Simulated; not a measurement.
Q: Name a neutral molecule of B, C, F, Si and H with HOMO energy (PBE/def2-TZVPP) between -6.80 and -6.50 eV and HOMO–LUMO gap (PBE0/def2-TZVPP) between 5.10 and 5.40 eV (PBE0-D4/def2-TZVP geometry).

A: `B[SiH](F)C=C` (-6.65 eV, 5.23 eV); `B[SiH2][SiH](C)F` (-6.66 eV, 5.31 eV). Other molecules can fit too; these were computed, each in one conformer that needn't be the lowest.

Wall time of a run on species here: PBE0-D4/def2-TZVP vibrational analysis, 2.6 min. It ran on 4 threads of AMD EPYC 7B13. Shared host; development build.
